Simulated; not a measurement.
Reactions of `O[SiH2][SiH2]O[SiH3]`.

Isolated molecules relaxed with PBE0-D4/def2-TZVP; ΔE leaves out vibrations. CBS: MP2 limit from def2 TZ/QZ plus the TZ coupled-cluster correction, frozen cores. This one scheme is used for every species. Functionals use def2-TZVPP. B3LYP here is the variant with VWN-RPA as its local correlation; programs differ in this. def2 core potentials past Kr. For Cd, Ge outer-core shells are correlated without core-valence functions, which leaves a few kJ/mol of doubt a bond. Scalar relativity is left out up to krypton. Each species was taken in one conformer, which may not be the lowest.

```tsv
reaction	B3LYP-D4 (eV)	r2SCAN-D4 (eV)	PBE-D4 (eV)
`O[SiH2][SiH2]O[SiH3]` + `O[SiH2]F` → `O[SiH2]O[SiH2]F` + `[SiH3]O[SiH3]`	-1.45	-1.41	-1.16
`O[SiH2][SiH2]O[SiH3]` + `C1=NC1` → `O[SiH2]C1=NC1` + `[SiH3]O[SiH3]`	-0.37	-0.36	-0.24
`O[SiH2][SiH2]O[SiH3]` + `[OH][Cd][O][SiH3]` → `[SiH3][O][Cd][O][SiH3]` + `O[SiH2][SiH2]O`	0.02	-0.02	0.02
`O[SiH2][SiH2]O[SiH3]` + `C=[CH][GeH2][OH]` → `O[SiH2]/C=[CH]\[GeH2][OH]` + `[SiH3]O[SiH3]`	-0.18	-0.17	-0.05
`O[SiH2][SiH2]O[SiH3]` + `[CH2]1[NH][AlH]1` → `[SiH3][N]1[CH2][AlH]1` + `O[SiH2][SiH2]O`	0.36	0.32	0.28
`O[SiH2][SiH2]O[SiH3]` + `C=C[SiH](O)O` → `C=C[SiH](O)O[SiH2]O` + `[SiH3]O[SiH3]`	-1.49	-1.45	-1.20
`O[SiH2][SiH2]O[SiH3]` + `OCO` → `OCO[SiH2]O` + `[SiH3]O[SiH3]`	-1.27	-1.26	-1.03
`O[SiH2][SiH2]O[SiH3]` + H₂ → `O[SiH2][SiH3]` + `O[SiH3]`	0.84	0.80	0.71
`O[SiH2][SiH2]O[SiH3]` + `N[SiH](Cl)Cl` → `[SiH3]N[SiH](Cl)Cl` + `O[SiH2][SiH2]O`	0.54	0.51	0.45
`O[SiH2][SiH2]O[SiH3]` + `C=C(S)Cl` → `C=C(Cl)S[SiH3]` + `O[SiH2][SiH2]O`	0.53	0.46	0.34
```

(1) Give the CCSD(T)/CBS values in the same order. (Best estimate.)

Largest T1 diagnostic: 0.016, for `[OH][Cd][O][SiH3]`.

## Answers

(1) Computed: -1.50, -0.41, -0.02, -0.22, 0.33, -1.52, -1.31, 0.81, 0.50, 0.48 eV.

Wall-clock times of runs on species here (2 to 15 atoms): PBE-D4/def2-TZVPP single point (24 runs), 0.1 to 4.3 s each on 2 to 4 threads, plus one NVIDIA H100 GPU for 3 of the runs; PBE0-D4/def2-TZVP vibrational analysis (17 runs), 0.15 s to 4 min each on 2 to 4 threads, plus one NVIDIA H100 GPU for one of the runs. They ran on various AMD EPYC and Arm Neoverse processors (where recorded). Some hosts and some GPUs were shared, so the times are rough. The program was a development build.
